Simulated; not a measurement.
Results of a calculation; reference values are marked as such.
Species: Mt I. Configuration: [Rn] 5f14 6d7 7s2 (a chosen configuration; the ground configuration is not known). Level of theory: scalar-relativistic Kohn-Sham, PBE, spin-polarised, spherical densities, finite nucleus; open shells are filled with parallel spins first (spin-orbit coupling, left out, can overturn this in heavy ions); Fermi nuclear charge, rms radius 6.02 fm (estimated from 0.836 A^(1/3) + 0.57 fm); hard spherical wall at 5 bohr (a radial shooting solver on a logarithmic mesh with Libxc functionals).

Radial electron density D(r) = 4 pi r^2 rho(r):

r (bohr),D(r) (e/bohr),spin D(r)
0.0015,84.78,-0.0000707
0.002,107.7,-0.0000903
0.002689,132.3,-0.000115
0.003615,154.1,-0.000151
0.004861,167.5,-0.000213
0.006535,168.1,-0.000334
0.008786,156.4,-0.000554
0.01181,143.9,-0.000803
0.01588,150.1,-0.000464
0.02135,184.4,0.00274
0.02848,221.1,0.0139
0.03829,218.3,0.0411
0.05148,183.9,0.0825
0.06921,191.6,0.102
0.09306,224.7,0.0472
0.1251,184.7,-0.0130
0.1682,151.8,0.0905
0.2261,173.4,0.161
0.304,117.2,0.00185
0.4055,68.65,0.198
0.5452,69.32,0.341
0.733,47.96,-0.0591
0.9855,26.59,0.570
1.325,14.85,1.81
1.781,7.683,1.88
2.395,3.813,1.03
3.22,1.399,0.302
4.329,0.1568,0.0257

D(r) has 5 maxima, at r = 0.00570, 0.0326, 0.0938, 0.223, 0.511 bohr, and minima at 0.0129, 0.0576, 0.162, 0.429 bohr, inside which lie 1.79, 10.53, 30.35, 62.90 electrons.

Run time: the calculation behind this took 0.33 s of wall time on one thread (processor not recorded).
